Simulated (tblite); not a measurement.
A geometry optimisation, step by step.

C5H6O2Se (charge +1 and doublet state).
Atom-mapped SMILES: `[O:1]=[CH:2][O:3][C+:4]1[CH:5][Se:6][CH2:7][CH2:8]1` (hydrogens: H9 on C2; H10 on C5; H11, H12 on C7; H13, H14 on C8)
Bond orders are those of one Lewis drawing.

Computed with GFN2-xTB (tblite), gas phase: L-BFGS steps from a force-field or distance-geometry start until the largest atomic force falls under 0.01 eV/Å. 11 of its 84 geometries are shown.

Step 0: E = -664.6756 eV, largest atomic force 6.612 eV/Å
```
atom  x, y, z in Å  |  force x, y, z in eV/Å
O1      1.924   -2.244   -1.048    1.776   5.185   2.014
C2      2.431   -1.156   -0.612   -2.723  -5.802  -1.626
O3      1.672   -0.161   -0.028   -2.672  -0.405  -0.666
C4      0.277   -0.248    0.087    0.983  -1.969   0.518
C5     -0.526   -1.279    0.847    0.141   2.039  -1.712
Se6    -1.584    0.007    1.901   -0.240  -0.871   0.853
C7     -1.265    1.511    0.668    0.837  -0.630  -0.069
C8     -0.728    0.682   -0.503    1.114   1.807  -1.462
H9      3.516   -1.104   -0.707   -0.167   1.113   0.461
H10    -1.276   -1.661    0.086    0.966  -0.713   1.239
H11    -2.178    2.055    0.434    0.146   0.061   0.216
H12    -0.448    2.112    1.105   -0.577   0.173  -0.264
H13    -1.564    0.124   -0.997    0.749   0.425   0.222
H14    -0.251    1.361   -1.254   -0.333  -0.412   0.276
```

Step 8: E = -667.3069 eV, largest atomic force 1.732 eV/Å
```
atom  x, y, z in Å  |  force x, y, z in eV/Å
O1      1.901   -2.363   -1.038    0.761   1.095   0.709
C2      2.292   -1.309   -0.631    0.029  -1.366  -0.727
O3      1.485   -0.273   -0.361   -1.705   0.165   0.223
C4      0.187   -0.292   -0.089   -0.358  -0.170   0.395
C5     -0.643   -1.113    0.762    0.998   0.144  -1.408
Se6    -1.678   -0.079    1.845   -0.238   0.220  -0.186
C7     -1.183    1.488    0.726   -0.197   0.366  -0.805
C8     -0.600    0.891   -0.562   -0.357  -0.803   0.600
H9      3.274   -0.843   -0.486    0.482  -0.779  -0.219
H10    -0.909   -2.147    0.517    0.876   0.177   0.781
H11    -2.120    1.993    0.513   -0.164   0.232   0.076
H12    -0.496    2.210    1.164    0.068  -0.202   0.337
H13    -1.392    0.319   -1.068   -0.324   0.690  -0.389
H14    -0.119    1.517   -1.316    0.130   0.230   0.613
```

Step 17: E = -668.4071 eV, largest atomic force 0.795 eV/Å
```
atom  x, y, z in Å  |  force x, y, z in eV/Å
O1      1.991   -2.504   -0.949   -0.063  -0.134   0.294
C2      2.266   -1.398   -0.654   -0.284  -0.140  -0.406
O3      1.328   -0.369   -0.627    0.087  -0.018  -0.022
C4      0.067   -0.341   -0.229    0.092   0.432   0.236
C5     -0.599   -1.137    0.678    0.179   0.775   0.006
Se6    -1.814   -0.156    1.674   -0.206  -0.023   0.006
C7     -1.304    1.496    0.700    0.112  -0.112  -0.218
C8     -0.670    0.938   -0.573    0.071   0.050   0.029
H9      3.275   -0.985   -0.486   -0.302   0.115   0.000
H10    -0.339   -2.130    0.976    0.150  -0.282   0.037
H11    -2.167    2.155    0.527    0.125  -0.376  -0.011
H12    -0.568    2.085    1.262   -0.125  -0.301   0.164
H13    -1.478    0.699   -1.278    0.223  -0.022  -0.095
H14     0.012    1.646   -1.045   -0.059   0.038  -0.021
```

Step 25: E = -668.6415 eV, largest atomic force 0.305 eV/Å
```
atom  x, y, z in Å  |  force x, y, z in eV/Å
O1      1.899   -2.605   -0.789   -0.144   0.058   0.263
C2      2.175   -1.466   -0.686   -0.047  -0.042  -0.234
O3      1.276   -0.414   -0.799    0.204   0.112   0.004
C4      0.103   -0.258   -0.224    0.046   0.065  -0.048
C5     -0.455   -1.013    0.772   -0.090  -0.032  -0.138
Se6    -1.912   -0.227    1.574   -0.042  -0.092   0.095
C7     -1.360    1.438    0.680   -0.038  -0.076  -0.029
C8     -0.636    0.998   -0.581    0.059   0.041   0.065
H9      3.167   -1.010   -0.577    0.072  -0.089  -0.092
H10    -0.099   -1.980    1.078    0.044  -0.105   0.029
H11    -2.205    2.098    0.496    0.047   0.022   0.068
H12    -0.649    1.886    1.385   -0.195   0.198  -0.109
H13    -1.353    0.797   -1.388    0.059  -0.093   0.052
H14     0.049    1.756   -0.964    0.025   0.033   0.074
```

Step 33: E = -668.8272 eV, largest atomic force 0.615 eV/Å
```
atom  x, y, z in Å  |  force x, y, z in eV/Å
O1      1.662   -2.550   -0.471    0.148   0.206   0.010
C2      2.118   -1.486   -0.718    0.111  -0.183   0.115
O3      1.382   -0.330   -0.809   -0.159   0.152   0.213
C4      0.212   -0.168   -0.196   -0.019  -0.201   0.014
C5     -0.371   -0.975    0.739    0.183  -0.546   0.217
Se6    -1.902   -0.314    1.509   -0.025  -0.023   0.051
C7     -1.435    1.391    0.665   -0.029   0.088   0.124
C8     -0.589    1.038   -0.534    0.144   0.112  -0.254
H9      3.171   -1.216   -0.894   -0.142  -0.157  -0.189
H10     0.021   -1.936    1.053   -0.070   0.110  -0.091
H11    -2.286    2.029    0.463   -0.276  -0.078  -0.198
H12    -0.835    1.911    1.414    0.127   0.096   0.080
H13    -1.202    0.749   -1.400   -0.074   0.210   0.007
H14     0.052    1.857   -0.844    0.080   0.214  -0.098
```

Step 42: E = -668.9221 eV, largest atomic force 0.247 eV/Å
```
atom  x, y, z in Å  |  force x, y, z in eV/Å
O1      1.663   -2.532   -0.311    0.072   0.100  -0.029
C2      2.101   -1.512   -0.722    0.159  -0.049   0.000
O3      1.424   -0.316   -0.738    0.028  -0.046  -0.084
C4      0.244   -0.142   -0.148   -0.019  -0.072  -0.101
C5     -0.351   -0.988    0.748    0.142   0.007   0.088
Se6    -1.892   -0.346    1.504   -0.038   0.048   0.018
C7     -1.472    1.379    0.656    0.022   0.081  -0.018
C8     -0.536    1.084   -0.503   -0.075  -0.017  -0.062
H9      3.099   -1.346   -1.156   -0.186   0.023  -0.016
H10     0.075   -1.934    1.044   -0.111  -0.047  -0.008
H11    -2.381    1.907    0.374    0.005   0.008  -0.021
H12    -0.944    1.955    1.418   -0.083   0.117   0.082
H13    -1.129    0.864   -1.399    0.029  -0.109  -0.086
H14     0.099    1.927   -0.789    0.055  -0.044   0.237
```

Step 50: E = -668.9869 eV, largest atomic force 0.400 eV/Å
```
atom  x, y, z in Å  |  force x, y, z in eV/Å
O1      1.798   -2.528   -0.189    0.013   0.371  -0.150
C2      2.097   -1.543   -0.777    0.047  -0.137   0.064
O3      1.394   -0.361   -0.778   -0.049  -0.122  -0.042
C4      0.254   -0.160   -0.117    0.002   0.004  -0.005
C5     -0.344   -0.989    0.790    0.027  -0.023   0.048
Se6    -1.874   -0.318    1.553    0.053  -0.024   0.039
C7     -1.514    1.381    0.638   -0.013  -0.007  -0.039
C8     -0.475    1.106   -0.441   -0.020   0.063  -0.042
H9      2.972   -1.388   -1.428   -0.099  -0.058   0.093
H10     0.033   -1.959    1.071    0.011  -0.036  -0.016
H11    -2.453    1.779    0.256   -0.002   0.045  -0.095
H12    -1.149    2.080    1.396    0.042  -0.027  -0.027
H13    -0.964    0.960   -1.417    0.061   0.034   0.086
H14     0.225    1.938   -0.580   -0.075  -0.083   0.085
```

Step 58: E = -669.0029 eV, largest atomic force 0.158 eV/Å
```
atom  x, y, z in Å  |  force x, y, z in eV/Å
O1      1.836   -2.489   -0.131    0.019   0.122  -0.098
C2      2.079   -1.550   -0.811    0.031  -0.052   0.075
O3      1.350   -0.388   -0.839   -0.040  -0.061   0.015
C4      0.248   -0.174   -0.116   -0.011   0.032  -0.007
C5     -0.328   -0.989    0.818    0.048  -0.031  -0.028
Se6    -1.852   -0.313    1.592    0.039   0.009  -0.030
C7     -1.545    1.369    0.617   -0.009  -0.027   0.036
C8     -0.449    1.115   -0.406   -0.014   0.075  -0.026
H9      2.908   -1.429   -1.522   -0.077  -0.039   0.072
H10     0.055   -1.960    1.096   -0.029   0.022  -0.012
H11    -2.475    1.718    0.162    0.047  -0.047   0.079
H12    -1.238    2.102    1.369   -0.046  -0.004  -0.063
H13    -0.863    1.055   -1.419    0.003  -0.013  -0.015
H14     0.274    1.934   -0.433    0.039   0.015   0.004
```

Step 66: E = -669.0083 eV, largest atomic force 0.062 eV/Å
```
atom  x, y, z in Å  |  force x, y, z in eV/Å
O1      1.865   -2.458   -0.080   -0.015  -0.024   0.039
C2      2.061   -1.559   -0.821   -0.001  -0.009  -0.057
O3      1.322   -0.406   -0.878    0.005  -0.044   0.018
C4      0.247   -0.172   -0.123   -0.013  -0.013  -0.019
C5     -0.317   -0.989    0.817    0.032   0.025  -0.008
Se6    -1.815   -0.306    1.627    0.009   0.041  -0.007
C7     -1.558    1.355    0.605   -0.031  -0.021   0.049
C8     -0.421    1.137   -0.382   -0.017   0.011   0.025
H9      2.842   -1.483   -1.586    0.037   0.014   0.011
H10     0.062   -1.961    1.089    0.005  -0.025  -0.025
H11    -2.498    1.621    0.121   -0.022  -0.007  -0.016
H12    -1.329    2.140    1.328    0.001   0.025   0.017
H13    -0.784    1.145   -1.414   -0.002  -0.011  -0.029
H14     0.322    1.936   -0.326    0.012   0.037   0.001
```

Step 75: E = -669.0104 eV, largest atomic force 0.046 eV/Å
```
atom  x, y, z in Å  |  force x, y, z in eV/Å
O1      1.879   -2.451   -0.059   -0.028  -0.028   0.014
C2      2.053   -1.571   -0.829    0.031   0.033  -0.008
O3      1.300   -0.428   -0.907    0.000  -0.008  -0.002
C4      0.242   -0.175   -0.135    0.002  -0.008  -0.003
C5     -0.312   -0.987    0.814    0.005   0.015  -0.013
Se6    -1.782   -0.289    1.661    0.005   0.013   0.006
C7     -1.564    1.353    0.604   -0.017  -0.008   0.011
C8     -0.410    1.149   -0.368   -0.012  -0.014   0.019
H9      2.833   -1.502   -1.596   -0.007   0.010  -0.001
H10     0.059   -1.968    1.066   -0.001  -0.011   0.004
H11    -2.508    1.567    0.101   -0.007  -0.008  -0.010
H12    -1.378    2.171    1.304    0.007   0.001   0.003
H13    -0.750    1.191   -1.408   -0.003   0.005  -0.011
H14     0.338    1.941   -0.271    0.024   0.008  -0.010
```

Step 83: E = -669.0108 eV, largest atomic force 0.009 eV/Å
```
atom  x, y, z in Å  |  force x, y, z in eV/Å
O1      1.869   -2.457   -0.066   -0.008  -0.001  -0.004
C2      2.056   -1.569   -0.824    0.002   0.007  -0.003
O3      1.302   -0.427   -0.907   -0.001  -0.007   0.004
C4      0.239   -0.176   -0.139    0.002  -0.005   0.003
C5     -0.315   -0.988    0.810    0.001  -0.003   0.003
Se6    -1.776   -0.285    1.667   -0.003   0.006  -0.004
C7     -1.561    1.355    0.607    0.003  -0.003   0.003
C8     -0.414    1.147   -0.371    0.001  -0.007   0.000
H9      2.847   -1.492   -1.579    0.002   0.003  -0.001
H10     0.052   -1.972    1.061    0.005   0.002   0.001
H11    -2.507    1.570    0.108   -0.002   0.000   0.005
H12    -1.367    2.172    1.306   -0.004   0.006  -0.004
H13    -0.764    1.183   -1.409    0.006   0.004  -0.004
H14     0.338    1.938   -0.287   -0.005   0.000   0.000
```

**Question.** Summarise the path.

**Answer.** The energy falls by 4.3352 eV from step 0 to step 83; nine tenths of that is first reached at step 22. It falls at every step. The largest force goes from 6.612 to 0.009 eV/Å. Among the bonds C4–C5 changes most, from 1.511 to 1.366 Å; the atoms move by 0.933 Å rms after alignment.

The cost below is that of the whole relaxation. Hardware: one thread of an Arm Neoverse V1, no GPU, shared host with 32 logical CPUs at a one-minute load of 13. Cost: 0.56 s.
